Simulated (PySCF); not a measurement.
## Po²⁺: ionisation energy

Po²⁺ [Xe] 4f14 5d10 6s2 6p2 (3P) → Po³⁺ [Xe] 4f14 5d10 6s2 6p1 (2P), as a difference of total energies. Computed with PySCF 2.14 in aug-cc-pwCVTZ-DK3 with one added diffuse shell each of s, d, f type (12s10p9d6f1g, 138 functions), with the spin-free X2C one-electron Hamiltonian (Gaussian nucleus). Correlated levels: valence: [Xe] 4f14 5d10 frozen; valence and next inner shell: [Kr] 4d10 4f14 frozen. The calculations carry no spin-orbit coupling.

| method | ionisation energy (eV) |
| --- | --- |
| UHF | 25.628 |
| LDA | 26.401 |
| PBE | 26.137 |
| PBE0 | 26.206 |
| r2SCAN | 26.295 |
| MP2 (valence) | 25.921 |
| SCS-MP2 (valence) | 25.864 |
| MP2 (valence and next inner shell) | 26.233 |
| SCS-MP2 (valence and next inner shell) | 26.082 |

**Question.** How much does correlation contribute at MP2 (valence and next inner shell)?

**Answer.** 26.233 − (25.628) = 0.605 eV, measured against UHF.

Spin-orbit coupling is strong in these open shells (close to jj coupling). The scalar numbers leave it out and a first-order estimate fails, so it can dominate the gap to the real levels.

For comparison: 27.3 ± 0.7 eV (semi-empirical (NIST evaluation); NIST Atomic Spectra Database, ionization energies).
